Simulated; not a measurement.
`O[Si](O)(O)CF` → `[CH]F` + `O[SiH](O)O`  (formal loss of a carbene)

Calculated with an electronic-structure code (gas phase, PBE0-D4/def2-TZVP geometries, no zero-point term in ΔE). CCSD(T)/CBS adds triple-zeta CCSD(T) − MP2 to the extrapolated MP2 energy (def2 sets, frozen cores). This one scheme is used for every species. DFT in def2-TZVPP. Each species was taken in one conformer, which may not be the lowest.

`O[Si](O)(O)CF`:

Z-matrix (Å, degrees):
```
Si
O 1 1.637
O 1 1.629 2 106.8
O 1 1.636 2 107.8 3 -123.8
C 1 1.882 2 115.0 3 115.7
H 2 0.958 1 116.2 3 147.8
H 3 0.958 1 117.4 2 -30.8
H 4 0.959 1 116.3 2 -127.9
F 5 1.401 1 109.6 2 90.7
H 5 1.094 1 112.4 2 -29.5
H 5 1.095 1 111.0 2 -150.3
```

`[CH]F`:

Z-matrix (Å, degrees):
```
C
F 1 1.301
H 1 1.126 2 102.3
```

`O[SiH](O)O`:

```xyz
8

O     0.443    0.978   -1.241
Si   -0.259   -0.074   -0.213
O    -0.335    0.445    1.342
O     0.634   -1.441   -0.159
H     1.393    1.094   -1.178
H    -1.614   -0.277   -0.761
H    -0.900    1.193    1.537
H     0.638   -1.918    0.672
```

Question: Is it downhill or uphill in electronic energy at CCSD(T)/CBS, and by how much? (Estimate.)

Answer: The calculation gave: Uphill: ΔE = +385.0 kJ/mol.

Question: What do these levels give: ωB97X-V, B2PLYP, r2SCAN, MP2/def2-TZVPP, CCSD(T)/def2-TZVPP, HF/CBS(def2)? (An estimate is asked.)

Answer: the program gave: ωB97X-V 391.8, B2PLYP 382.8, r2SCAN 406.4, MP2/def2-TZVPP 403.4, CCSD(T)/def2-TZVPP 377.8, HF/CBS(def2) 335.1 kJ/mol.

Largest T1 diagnostic among the species: 0.018.

The D4 term adds +12.8 kJ/mol with B3LYP and +7.0 kJ/mol with PBE0; it sums over pairs of atoms, weighted by their polarisabilities, and B3LYP, whose exchange is more repulsive, gets the larger term. From PBE to PBE0 (25 % exact exchange), in def2-TZVPP and without D4, ΔE moves by +8.5 kJ/mol.

B3LYP here is the variant with VWN-RPA as its local correlation; programs differ in this.

Wall-clock times of runs on species here (3 to 11 atoms): PBE0-D4/def2-TZVPP single point (3 runs), 0.71 to 3.4 s each on 2 to 4 threads; wB97X-V/def2-TZVPP single point (3 runs), 1.5 to 8.5 s each on 2 to 4 threads; PBE0-D4/def2-TZVP relaxation (3 runs), 6 to 55 s each on 2 to 4 threads; PBE0-D4/def2-TZVP vibrational analysis (2 runs), 5.5 to 90 s each on 2 threads; CCSD(T)/def2-TZVPP single point (3 runs), 1.8 s to 5.7 min each on 2 to 4 threads. The processor was Arm Neoverse V1 (where recorded). Some hosts were shared with other jobs. The program was a development build.
